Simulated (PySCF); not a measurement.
## Nd(NC)2 at several levels of theory

Computed with PySCF 2.14.0 (density fitting, no spin-orbit coupling) at the geometry relaxed with PBE0:

```xyz
5
Nd(NC)2 (singlet in the valence; each metal's 4f electrons, 4 of them, lie in its core potential, out of spins and levels)
Nd    0.0000    0.0000    0.3027
N     2.2689    0.0000    1.2886
C     2.8785    0.0000    0.2781
N    -2.2689    0.0000    1.2886
C    -2.8785    0.0000    0.2781
```

| level | basis | state | HOMO (eV) | gap (eV) | charge on Nd1 (e) | population of f-type functions on Nd1 (polarisation alone where 4f lies in the core) | dipole about the centre of mass (D) | largest force component (eV/Å) |
| --- | --- | --- | --- | --- | --- | --- | --- | --- |
| PBE0 | Nd lcecp-0-SVP with ECP50, N def2-SVP, C def2-SVP | singlet | – | – | 0.98 | 0.02 | 2.86 | 0.00 |
| PBE | the same | singlet | – | – | 0.84 | 0.02 | 2.55 | 1.19 |
| PBE0 | Nd lcecp-0-TZVP with ECP50, N def2-TZVP, C def2-TZVP | singlet | – | – | 1.26 | 0.03 | 2.87 | 0.69 |

In the lcecp rows the 4f levels are missing from HOMO and gap, and the state counts the valence alone.

Charges are Mulliken's, which hang on the basis. The relaxation used the grid (50, 194), these runs (75, 302) or, all-electron (x2c bases, spin-free X2C Hamiltonian), (99, 590).

Question: What does BP86 with Nd lcecp-0-SVP with ECP50, N def2-SVP, C def2-SVP give here?

Answer: state singlet, charge on Nd1 (e) 0.86, population of f-type functions on Nd1 (polarisation alone where 4f lies in the core) 0.02, dipole about the centre of mass (D) 2.57, largest force component (eV/Å) 1.24. Time: 2.9 s on 2 threads of AMD EPYC 9R45 96-Core Processor (Zen 5), on a shared host, from an already converged density.

A frequency check found unstable modes (1, the lowest at -27 cm⁻¹), so the relaxed geometry is a saddle point, or these are noise. An lcecp potential fixes the number of 4f electrons, so in runs with it no electron can move into or out of that shell; real Nd(II) is rare or takes another configuration.
